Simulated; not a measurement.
All-electron atom: Sg IV in [Rn] 5f14 6d3.

Calculated with a radial shooting solver on a logarithmic mesh with Libxc functionals: scalar-relativistic Kohn-Sham, PBEsol, spin-polarised, spherical densities, point nucleus; open shells are filled with parallel spins first (spin-orbit coupling, left out, can overturn this in heavy ions).

Energy parts (hartree):
| part | energy |
|---|---|
| total | -40523.1955 |
| kinetic | 51886.7354 |
| electron-nucleus | -106375.8742 |
| Hartree | 14571.4061 |
| exchange-correlation | -605.4629 |

Orbitals (lengths in bohr, moments of r in powers of bohr; <r^-3> diverges for s and p1/2; r(max) is where P^2 peaks):
orbital  occ.  eigenvalue (hartree)      <r>    r(max)  <r^-3>   <1/r>
1s down     1             -6119.154  0.01081  0.006027       -   165.7
1s up       1             -6119.154  0.01081  0.006027       -   165.7
2s up       1             -1213.815  0.04541   0.03797       -   39.02
2s down     1             -1213.812  0.04541   0.03797       -   39.02
2p up       3             -941.6182  0.04466   0.03433   89390   29.09
2p down     3             -941.6158  0.04466   0.03433   89390   29.09
3s up       1             -320.6043   0.1180    0.1091       -   14.05
3s down     1             -320.6034   0.1180    0.1091       -   14.05
3p up       3             -247.4583   0.1263    0.1161   22970   11.34
3p down     3             -247.4575   0.1263    0.1161   22970   11.34
3d up       5             -198.6819   0.1160   0.09578    2178   10.31
3d down     5             -198.6801   0.1160   0.09578    2178   10.31
4s up       1             -89.18079   0.2524    0.2418       -   6.146
4s down     1             -89.17870   0.2524    0.2418       -   6.146
4p up       3             -65.50291   0.2797    0.2668    6497   5.113
4p down     3             -65.50099   0.2797    0.2668    6496   5.113
4d up       5             -46.91982   0.2887    0.2693   575.9   4.595
4d down     5             -46.91753   0.2887    0.2693   575.9   4.595
4f up       7             -28.87048   0.2763    0.2282   134.5   4.249
4f down     7             -28.86835   0.2763    0.2282   134.5   4.249
5s up       1             -22.42202   0.5045    0.4862       -   2.880
5s down     1             -22.41709   0.5045    0.4862       -   2.880
5p up       3             -14.69073   0.5794    0.5516    1770   2.390
5p down     3             -14.68656   0.5794    0.5516    1769   2.390
5d up       5              -8.12406   0.6618    0.6104   134.7   2.023
5d down     5              -8.11986   0.6616    0.6105   134.7   2.023
6s up       1              -4.39463    1.078    0.9956       -   1.248
6s down     1              -4.36727    1.073    0.9935       -   1.255
6p up       3              -2.52367    1.362     1.219   295.3  0.9526
6p down     3              -2.46700    1.350     1.212   304.3  0.9635
5f up       7              -2.12190   0.8634    0.7037   19.70   1.519
5f down     7              -2.10785   0.8570    0.7032   19.90   1.527
6d up       3              -1.10580    1.967     1.664   12.19  0.6404
6d down     0              -1.01992    1.966     1.643   12.54  0.6443

The highest occupied level is 6d up at -30.090 eV. Spin moment in Bohr magnetons: 3. Summed over all electrons, <r^2> = 51.40 bohr^2, which gives a Langevin (diamagnetic) susceptibility term of -40.7 x 10^-6 cm^3/mol. For comparison, the ionisation energy in NIST's Atomic Spectra Database is 35.5 eV (semi-empirical). In exact Kohn-Sham theory the highest level is minus the ionisation energy, but local and semilocal functionals leave it too shallow, through self-interaction and a potential that decays too fast; potentials with the right tail come closer.

The run behind this took 0.48 s on one thread (processor not recorded).
